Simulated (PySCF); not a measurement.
Al(H)(F)2(AsH3) (AlAsF₂H₄), SMILES [AsH3].[F][AlH][F] (of its parts, which are bonded in the computed structure), neutral, multiplicity 1. Atoms are numbered in the order given.

```xyz
8

Al     1.3571     0.4520     0.0000
H      1.4995     2.0166     0.0000
F      1.6145    -0.4008     1.4189
F      1.6145    -0.4008    -1.4189
As    -1.2786    -0.0032     0.0000
H     -2.1681     0.4458    -1.1397
H     -1.6723    -1.4637     0.0000
H     -2.1681     0.4458     1.1397
```
Charge 0, spin multiplicity 1.

Coordinates come from a B3LYP-D3(BJ)/def2-SVP optimisation. The structure was generated by enumeration; whether it is a known compound was not checked.

Level of theory: HF/def2-TZVP (PySCF).

Symmetry labels are those of the subgroup Cs that the program uses (full group Cs).

Computed valence orbital energies around the gap with their symmetry:
| orbital | symmetry | energy (eV) |
|---|---|---|
| HOMO−7 | A' | -16.73 |
| HOMO−6 | A' | -16.71 |
| HOMO−5 | A" | -16.31 |
| HOMO−4 | A" | -16.02 |
| HOMO−3 | A' | -15.10 |
| HOMO−2 | A" | -15.10 |
| HOMO−1 | A' | -13.32 |
| HOMO | A' | -11.67 |
| LUMO | A' | 2.46 |
| LUMO+1 | A" | 2.74 |
| LUMO+2 | A' | 2.79 |
| LUMO+3 | A' | 3.71 |
